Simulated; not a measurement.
A structure relaxed at PBE0-D4/def2-TZVP, charge 0, multiplicity 1:

```xyz
12

O     0.178    0.454    1.846
C    -0.160    1.515    1.386
O    -0.143    1.826    0.108
Si    0.440    0.689   -1.044
Si   -0.418   -1.467   -0.660
O     0.313   -2.177    0.627
H    -0.528    2.346    2.004
H     0.001    1.302   -2.321
H     1.924    0.735   -0.962
H    -1.896   -1.342   -0.499
H    -0.144   -2.312   -1.851
H     0.433   -1.570    1.366
```

(1) Give its formula and SMILES.

(2) Summarise the bond lengths by kind.

## Answers

(1) CH6O3Si2, `O=CO[SiH2][SiH2]O`.

(2) 2 × C–O 1.205 to 1.316 Å; 1 × C–H 1.099 Å; 2 × O–Si 1.642 to 1.720 Å; 1 × Si–Si 2.351 Å; 4 × H–Si 1.483 to 1.492 Å; 1 × H–O 0.964 Å.

Program: an electronic-structure code.

Wall-clock time of a run on this molecule (12 atoms): PBE0-D4/def2-TZVP relaxation, 20 s. It ran on one NVIDIA H100 GPU, with 2 threads of AMD EPYC 7R13. The host and GPU were shared, and the program was a development build.
